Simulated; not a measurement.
A set of 12 reactions (group exchange), with CCSD(T)/CBS values in kJ/mol:

| reaction | ΔE |
| --- | --- |
| `[CH3][Al]([NH2])[SiH2][SiH3]` + `C=O` → `[CH3][Al]([NH2])[CH]=O` + `[SiH3][SiH3]` | 32.2 |
| `[CH3][AlH][S][GeH3]` + `CCN` → `NC[CH2][GeH3]` + `[CH3][AlH][SH]` | 65.2 |
| `C=C(F)[SiH2][SeH]` + `SC[TeH]` → `[SeH][SiH2][TeH]` + `C=C(F)CS` | -81.7 |
| `OB(F)Br` + `BCC(F)Cl` → `BB(O)Br` + `FCC(F)Cl` | 241.8 |
| `FC(F)=[CH][GeH3]` + `C=N[SiH2]N` → `C=N[SiH2][GeH3]` + `NC=C(F)F` | 109.9 |
| `BOB` + `N=C(CN)CF` → `BC(=N)CF` + `BOCN` | 156.9 |
| `BCCB` + `BS` → `BCBS` + `BC` | -58.2 |
| `CO[CH2][SbH2]` + CH₄ → `[CH3][SbH2]` + `COC` | -0.8 |
| `C=CCCC` + `CC` → `C=CCCCC` + CH₄ | -8.1 |
| `CCOB(C)Cl` + BH₃ → `BB(C)Cl` + `CCO` | 157.4 |
| `O=CC1CO1` + `[GaH3]` → `[GaH2][CH]1CO1` + `C=O` | 14.2 |
| `[BH2][Al]1[SiH2][S]1` + `F[CH2][GeH3]` → `B[CH](F)[GeH3]` + `[AlH]1[SiH2][S]1` | -37.8 |

Computed with an electronic-structure code on PBE0-D4/def2-TZVP structures; ΔE is electronic, products minus reactants. CBS: MP2 limit from def2 TZ/QZ plus the TZ coupled-cluster correction, frozen cores. This one scheme is used for every species. DFT in def2-TZVPP. B3LYP here is the variant with VWN-RPA as its local correlation; programs differ in this. def2 core potentials past Kr. For Br, Ga, Ge, Sb, Se, Te outer-core shells are correlated without core-valence functions, which leaves a few kJ/mol of doubt a bond. Scalar relativity is left out up to krypton. One conformer a species, not always the lowest.

Q: Give the mean, mean absolute and largest difference (level minus CCSD(T)/CBS, kJ/mol) for: r2SCAN-D4, PBE0-D4, ωB97M-V, B2PLYP, PBE, PBE0, B3LYP, HF/def2-TZVPP, MP2/def2-TZVPP, CCSD/def2-TZVPP, HF/def2-QZVPP, HF/CBS(def2), MP2/CBS(def2), CCSD/CBS(def2). (Best estimate.)

A: Computed: 
| level | mean | mean absolute | largest |
| --- | --- | --- | --- |
| r2SCAN-D4 | -1.1 | 5.3 | 13.9 |
| PBE0-D4 | -1.8 | 7.7 | -19.9 |
| ωB97M-V | -0.4 | 3.2 | 9.7 |
| B2PLYP | -0.6 | 3.2 | -8.2 |
| PBE | -4.5 | 10.2 | -28.5 |
| PBE0 | -2.3 | 8.2 | -19.7 |
| B3LYP | -3.3 | 7.3 | -14.9 |
| HF/def2-TZVPP | 0.2 | 12.7 | -47.5 |
| MP2/def2-TZVPP | 3.3 | 5.2 | 13.0 |
| CCSD/def2-TZVPP | 0.1 | 2.6 | -8.0 |
| HF/def2-QZVPP | 0.5 | 13.0 | -46.9 |
| HF/CBS(def2) | 0.6 | 13.0 | -46.9 |
| MP2/CBS(def2) | 2.7 | 5.4 | 11.7 |
| CCSD/CBS(def2) | -0.4 | 2.0 | -8.0 |

The largest T1 diagnostic in the set is 0.016, for `[BH2][Al]1[SiH2][S]1` (customary mark 0.02).

CCSD(T)/CBS is a level of theory with its own doubt, and the functionals carry their triple-zeta basis error, so these figures describe this set and don't rank the functionals.

Wall-clock times of runs on species here (4 to 18 atoms): PBE0-D4/def2-TZVPP single point (46 runs), 0.25 to 15 s each on 2 to 4 threads, plus one NVIDIA H100 GPU for 3 of the runs; wB97M-V/def2-TZVPP single point (46 runs), 0.9 to 35 s each on 2 to 4 threads, plus one NVIDIA H100 GPU for 3 of the runs; MP2/def2-QZVPP single point (37 runs), 3 to 55 s each on 2 to 4 threads, plus one NVIDIA H100 GPU for 4 of the runs; PBE0-D4/def2-TZVP vibrational analysis (33 runs), 1.7 s to 5.5 min each on 2 to 4 threads. They ran on various AMD EPYC, Arm Neoverse and Intel Xeon processors (where recorded). Some hosts and some GPUs were shared with other jobs. The program was a development build.
